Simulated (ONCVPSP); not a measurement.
Scattering properties, ONCV potential for plutonium

```json
{
 "Element": "plutonium (Pu)",
 "Generator": "ONCVPSP 4.0.1",
 "Type": "optimised norm-conserving Vanderbilt (ONCV)",
 "Functional": "PBE",
 "Relativity": "scalar-relativistic",
 "Frozen core": "[Xe] 4f14 5d10",
 "Valence charge": "16",
 "Reference configuration": "5f6 6s2 6p6 7s2",
 "Partial waves": "6s+7s: rc 2.70 bohr, ncon 3, nbas 8, qcut 5 1/bohr, 2 projectors; 6p: rc 2.80 bohr, ncon 3, nbas 7, qcut 5.5 1/bohr, 1 projector; d scattering state at 0.2 Ha: rc 2.30 bohr, ncon 4, nbas 7, qcut 3.8 1/bohr, 3 projectors, debl 3.3 Ha; 5f: rc 1.80 bohr, ncon 3, nbas 8, qcut 10.4 1/bohr, 2 projectors, debl 2.8 Ha",
 "Local potential": "polynomial inside 1.65 bohr (lpopt 5, dvloc0 0 Ha)",
 "Core correction": "none"
}
```

In the d channel the program set the typed energies aside and used 0.050, 3.350, 6.650 Ha.

The phase is arctan(r·R′/R) of the radial function R(r), unwrapped; energies in Ha, scanned from -3 to 5 Ha. A pole is an energy at which the radial function vanishes at the test radius. The pseudo phase is shifted by a multiple of π to meet the all-electron one at the reference energy, and phase errors are pseudo minus all-electron; the curves can meet again beyond the range given. Levels narrower than the energy grid can be missing from the lists of poles.

```tsv
channel	radius (bohr)	reference energy (Ha)	poles, all-electron	poles, pseudo	unbroken range about the reference energy with phases within 0.05 rad	phase error 1 Ha above the reference energy (rad)
s	2.75	-0.14	-1.75, 1.80	-1.75, 0.97, 1.91	below 0.9	-0.032
p	2.85	-0.82	-0.66, 2.56	-0.67, 1.00, 3.39	below -0.1	-0.209
d	2.34	0.05	1.40	1.40	the whole range	-0.000
f	1.83	-0.07	0.48	0.48	the whole range	+0.000
```

Note: no bound ghost flagged; GHOST(+) flagged for s at 27.3 eV, d at 313.6 eV.

Phases in the f channel:

```csv
E (Ha),all-electron,pseudo
-2.98,1.287,1.287
-2.76,1.272,1.272
-2.54,1.255,1.255
-2.32,1.234,1.234
-2.10,1.208,1.209
-1.88,1.177,1.177
-1.66,1.135,1.135
-1.44,1.078,1.079
-1.22,0.995,0.996
-1.00,0.861,0.862
-0.78,0.616,0.617
-0.56,0.122,0.123
-0.34,-0.605,-0.604
-0.12,-1.103,-1.103
0.10,-1.355,-1.355
0.32,-1.498,-1.498
0.54,-1.595,-1.594
0.76,-1.669,-1.669
0.98,-1.735,-1.734
1.20,-1.798,-1.798
1.42,-1.867,-1.867
1.64,-1.947,-1.947
1.86,-2.050,-2.050
2.08,-2.192,-2.192
2.30,-2.402,-2.402
2.52,-2.721,-2.721
2.74,-3.155,-3.155
2.96,-3.588,-3.588
3.18,-3.907,-3.906
3.40,-4.114,-4.113
3.62,-4.250,-4.249
3.84,-4.344,-4.343
4.06,-4.413,-4.411
4.28,-4.465,-4.463
4.50,-4.506,-4.504
4.72,-4.540,-4.538
4.94,-4.568,-4.566
```

The phases are scanned on a grid, which can step over a narrow ghost, so a range of agreement may be shorter than given.

Timing: the ONCVPSP run behind this needed 5.3 s of wall time on one thread (processor not recorded).
